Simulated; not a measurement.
# Molecular dynamics of CH4Zn

Input:

```yaml
crystal:
  periodic: [false, false, false]
  atoms:
    - { symbol: C, position_ang: [-0.163712, -0.413504, -0.564821] }
    - { symbol: Zn, position_ang: [0.308293, 0.699563, 0.973567] }
    - { symbol: H, position_ang: [0.639054, -1.145106, -0.800042] }
    - { symbol: H, position_ang: [-1.094767, -0.990943, -0.378558] }
    - { symbol: H, position_ang: [-0.330614, 0.200268, -1.47609] }
    - { symbol: H, position_ang: [0.683745, 1.585721, 2.199745] }
basis:
  gaussian: { orbitals: def2-SVP }
hamiltonian:
  xc: revpbe
  dispersion: d4
md:
  timestep: 0.5
  n_steps: 166
  ensemble: nve
  temperature: 500.0
  initial_velocities: maxwell_boltzmann
  seed: 466524
  masses: [{ species: H, mass: 2.014 }]
```

Run as:

```bash
$ dft run input.yaml --threads 1 --pin off --max-ram 2048MiB --backend cpu --events-out ev --progress --plain --runs-dir out
```

It starts from a relaxed structure.

Output, in part (step lines, the closing report, with atoms numbered from 0):

```
md step     0: t =     0.00 fs  T =   500.0 K  F+E_penalty+E_count = -49510.19787026 eV  E_kin = 0.258520 eV  conserved = -49509.93935026 eV  (24 SCF iters)
[... lines left out ...]
Total energy: -49510.07421642 eV, -1819.4616683197 hartree
Atom 0 at    -0.147978    -0.389417    -0.576859 Å, force     0.461386    -1.596456    -0.496454 eV/Å
Atom 1 at     0.310134     0.689168     0.983546 Å, force     0.207730     0.724644     0.065317 eV/Å
Atom 2 at     0.593562    -1.213472    -0.928148 Å, force    -0.669098     1.074178     0.614600 eV/Å
Atom 3 at    -1.089200    -0.952615    -0.376391 Å, force    -0.009394    -0.016078     0.115575 eV/Å
Atom 4 at    -0.383325     0.186197    -1.491969 Å, force     0.110592     0.377380    -0.039586 eV/Å
Atom 5 at     0.622775     1.823627     2.089416 Å, force    -0.101216    -0.563668    -0.259452 eV/Å
Dipole moment:    -0.031286    -0.123795    -0.024058 e Å
```

The steps, from the saved trajectory:

| time (fs) | T (K) | potential energy less start (eV) | conserved less start (meV/atom) |
| --- | --- | --- | --- |
| 0.0 | 500 | 0.000 | 0.00 |
| 2.5 | 290 | 0.110 | 0.17 |
| 5.0 | 186 | 0.164 | 0.17 |
| 7.5 | 264 | 0.122 | 0.07 |
| 10.0 | 151 | 0.182 | 0.17 |
| 12.5 | 201 | 0.156 | 0.18 |
| 15.0 | 407 | 0.048 | 0.00 |
| 17.5 | 222 | 0.145 | 0.17 |
| 20.0 | 169 | 0.172 | 0.16 |
| 22.5 | 267 | 0.121 | 0.06 |
| 25.0 | 159 | 0.177 | 0.16 |
| 27.5 | 180 | 0.167 | 0.18 |
| 30.0 | 355 | 0.075 | 0.02 |
| 32.5 | 214 | 0.149 | 0.19 |
| 35.0 | 247 | 0.132 | 0.14 |
| 37.5 | 339 | 0.084 | 0.06 |
| 40.0 | 190 | 0.161 | 0.16 |
| 42.5 | 180 | 0.167 | 0.17 |
| 45.0 | 292 | 0.108 | 0.03 |
| 47.5 | 155 | 0.180 | 0.21 |
| 50.0 | 280 | 0.114 | 0.11 |
| 52.5 | 392 | 0.056 | 0.05 |
| 55.0 | 217 | 0.147 | 0.17 |
| 57.5 | 198 | 0.157 | 0.17 |
| 60.0 | 318 | 0.094 | 0.03 |
| 62.5 | 186 | 0.164 | 0.22 |
| 65.0 | 331 | 0.088 | 0.09 |
| 67.5 | 412 | 0.046 | 0.05 |
| 70.0 | 202 | 0.155 | 0.19 |
| 72.5 | 188 | 0.163 | 0.16 |
| 75.0 | 274 | 0.117 | 0.03 |
| 77.5 | 126 | 0.195 | 0.23 |
| 80.0 | 272 | 0.119 | 0.07 |
| 82.5 | 299 | 0.104 | 0.07 |

All steps were run. The conserved energy stayed within 0.23 meV per atom of its start (net change 0.1 meV per atom), so the integration is sound. The temperature averaged 0.51 of the 500 K drawn at the start: a run that starts near a minimum puts about half its kinetic energy into the potential. A run of 0.083 ps of so small a system gives no equilibrium averages.

The same pairs are bonded in the first frame and the last. Pairs count as bonded within 1.25 times the sum of covalent radii (0.12 Å more for H–H).

Last frame:

```xyz
6
Properties=species:S:1:pos:R:3
C -0.148 -0.389 -0.577
Zn 0.310 0.689 0.984
H 0.594 -1.214 -0.928
H -1.089 -0.953 -0.376
H -0.383 0.186 -1.492
H 0.623 1.824 2.089
```

Time of the run: 3.7 min on 1 thread of Arm Neoverse V2, on a shared host, peak memory 0.11 GiB.
